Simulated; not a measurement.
The manganese ion Mn3+, 22 electrons, occupied as [Ne] 3s2 3p5 3d5 (not the ground configuration).

Calculated with a radial shooting solver on a logarithmic mesh with Libxc functionals: scalar-relativistic Kohn-Sham, PBEsol, spin-polarised, spherical densities, finite nucleus; open shells are filled with parallel spins first; Fermi nuclear charge, rms radius 3.7057 fm.

Energy parts (hartree):
| part | energy |
|---|---|
| total | -1153.66511 |
| kinetic | 1166.36899 |
| electron-nucleus | -2725.73887 |
| Hartree | 455.81233 |
| exchange-correlation | -50.10756 |

Orbitals (lengths in bohr, moments of r in powers of bohr; r(90%) holds 90 % of the orbital's charge):
orbital  occ.  eigenvalue (hartree)     <r^2>  r(90%)
1s up       1             -237.5241  0.004994   0.109
1s down     1             -237.5073  0.004994   0.109
2s up       1             -28.74482   0.09253   0.434
2s down     1             -28.63658   0.09202   0.433
2p up       3             -24.58298   0.07530   0.406
2p down     3             -24.49125   0.07479   0.404
3s up       1              -4.59762    0.8153    1.26
3s down     1              -4.31669    0.8279    1.27
3p up       3              -3.44092    0.9158    1.35
3p down     2              -3.16641    0.9404    1.37
3d up       5              -1.62847     1.291    1.69
3d down     0              -1.37481     1.450    1.81

The highest occupied level is 3d up at -44.313 eV. The spin density at the nucleus is -1.535 e/bohr^3 (1s -0.567, 2s -2.620, 3s 1.653). Spin moment in Bohr magnetons: 6. Summed over all electrons, <r^2> = 13.37 bohr^2, which gives a Langevin (diamagnetic) susceptibility term of -10.6 x 10^-6 cm^3/mol. The density falls to 0.001 e/bohr^3 at r = 2.76 bohr. The electron density at the nucleus is 1.323e+04 e/bohr^3 (large components only).

Run time: the run behind this took 0.13 s of wall time on one thread (processor not recorded).
